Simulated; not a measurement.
Reactions of C₂H₅NTe, SMILES `C=NC[TeH]`.

Calculated with an electronic-structure code (gas phase, PBE0-D4/def2-TZVP geometries, no zero-point term in ΔE). CCSD(T)/CBS adds triple-zeta CCSD(T) − MP2 to the extrapolated MP2 energy (def2 sets, frozen cores). This one scheme is used for every species. Functionals use def2-TZVPP. Elements past krypton have def2 core potentials. For As, I, Te outer-core shells are correlated without core-valence functions, which leaves a few kJ/mol of doubt a bond. Scalar relativity is left out up to krypton. Each species was taken in one conformer, which may not be the lowest.

```
                                         reaction  B2PLYP (kcal/mol)  MP2/CBS(def2) (kcal/mol)  CCSD(T)/CBS(def2) (kcal/mol)
         `C=NC[TeH]` + CH₃OH → `OC[TeH]` + `C=NC`               -0.3                       1.2                           0.2
 `C=NC[TeH]` + `N[AsH2]` → `N[AsH][TeH]` + `C=NC`              -23.9                     -23.2                         -22.9
      `C=NC[TeH]` + `CCCF` → `CCC[TeH]` + `C=NCF`               -2.6                      -2.8                          -3.1
`C=NC[TeH]` + dimethylamine → `CNC[TeH]` + `C=NC`                1.0                       1.3                           0.8
   `C=NC[TeH]` + `[SiH3]S` → `C=NCS[SiH3]` + H₂Te                3.9                       5.0                           4.1
      `C=NC[TeH]` + `OBO` → `OB(O)[TeH]` + `C=NC`              -14.0                     -13.8                         -14.1
      `C=NC[TeH]` + SiH₄ → `[SiH3][TeH]` + `C=NC`              -20.8                     -20.7                         -20.8
             `C=NC[TeH]` + HI → `[TeH]CI` + `C=N`                1.2                      -1.3                          -0.5
            `C=NC[TeH]` + H–F → `FC[TeH]` + `C=N`               10.0                      16.2                          12.7
               `C=NC[TeH]` + H₂S → `C=NCS` + H₂Te                4.1                       6.5                           5.2
```

Largest T1 diagnostic: 0.013, for `OBO`.

Wall-clock times of runs on species here (2 to 12 atoms): PBE0-D4/def2-TZVPP single point (25 runs), 0.15 to 4.9 s each; PBE0-D4/def2-TZVP relaxation (25 runs), 0.6 to 69 s each; CCSD(T)/def2-TZVPP single point (25 runs), 0.25 s to 4.1 min each; PBE0-D4/def2-TZVP vibrational analysis (22 runs), 1.2 s to 3.5 min each. They ran on 2 to 4 threads of various AMD EPYC, Arm Neoverse and Intel Xeon processors (where recorded). Some hosts were shared, so the times are rough. The program was a development build.
